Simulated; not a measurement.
The strontium ion Sr30+, configuration [He] 2s2 2p4. Calculated with a radial shooting solver on a logarithmic mesh with Libxc functionals: Dirac Kohn-Sham, PBE, spin-unpolarised, spherical densities, point nucleus; open shells are shared between the two j in proportion to 2j + 1.

Unscreened Slater integrals over Kohn-Sham orbitals (hartree). Large and small components are both included.

F0(2p3/2,2p3/2): 6.2991
F2(2p3/2,2p3/2): 3.0121
F0(2p3/2,2p1/2): 6.3835
G2(2p3/2,2p1/2): 2.9996
F0(2p3/2,2s1/2): 5.7819
G1(2p3/2,2s1/2): 3.2612
F0(2p3/2,1s1/2): 8.5335
G1(2p3/2,1s1/2): 1.5657
F0(2p1/2,2p1/2): 6.4724
F0(2p1/2,2s1/2): 5.8439
G1(2p1/2,2s1/2): 3.2328
F0(2p1/2,1s1/2): 8.8107
G1(2p1/2,1s1/2): 1.6186
F0(2s1/2,2s1/2): 5.4546
F0(2s1/2,1s1/2): 7.6873
G0(2s1/2,1s1/2): 0.78638
F0(1s1/2,1s1/2): 24.094

Run time: the calculation behind this took 0.04 s (wall time) on one thread (processor not recorded).
